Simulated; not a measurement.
The mean radii <r> (bohr) of the occupied orbitals of an atom or ion are listed with their occupations. Calculated with a radial shooting solver on a logarithmic mesh with Libxc functionals: scalar-relativistic Kohn-Sham, Slater X-alpha with alpha = 0.567, spin-polarised, spherical densities, finite nucleus; Fermi nuclear charge, rms radius of each element as measured or else 0.836 A^(1/3) + 0.57 fm.

| orbital | occ. | <r> |
|---|---|---|
| 1s up | 1 | 0.01144 |
| 1s down | 1 | 0.01144 |
| 2s up | 1 | 0.04797 |
| 2s down | 1 | 0.04797 |
| 2p up | 3 | 0.04639 |
| 2p down | 3 | 0.04639 |
| 3s up | 1 | 0.1243 |
| 3s down | 1 | 0.1243 |
| 3p up | 3 | 0.1314 |
| 3p down | 3 | 0.1314 |
| 3d up | 5 | 0.1203 |
| 3d down | 5 | 0.1203 |
| 4s up | 1 | 0.2665 |
| 4s down | 1 | 0.2665 |
| 4p up | 3 | 0.2925 |
| 4p down | 3 | 0.2925 |
| 4d up | 5 | 0.3022 |
| 4d down | 5 | 0.3022 |
| 4f up | 7 | 0.2908 |
| 4f down | 7 | 0.2908 |
| 5s up | 1 | 0.5360 |
| 5s down | 1 | 0.5360 |
| 5p up | 3 | 0.6117 |
| 5p down | 3 | 0.6117 |
| 5d up | 5 | 0.7045 |
| 5d down | 5 | 0.7045 |
| 6s up | 1 | 1.178 |
| 6s down | 1 | 1.178 |
| 6p up | 3 | 1.520 |
| 6p down | 3 | 1.519 |
| 5f up | 7 | 1.010 |
| 5f down | 7 | 1.009 |
| 7s up | 1 | 3.441 |
| 7s down | 1 | 3.351 |
| 7p up | 1 | 5.775 |

Name the element and its charge. Open shells, if any, are filled with parallel spins first.

Answer. Z = 103, lawrencium, charge 0: Lr in [Rn] 5f14 7s2 7p1. The 1s radius gives Z: for a bare nucleus <r> = (2 gamma + 1)/(2Z) with gamma = sqrt(1 - (Z/c)^2), 0.01126 bohr for Z = 103, and screening makes it slightly larger (0.01144 here). The occupations add up to 103, and the charge is Z minus that.

Timing: the calculation behind this took 0.39 s on one thread (processor not recorded).
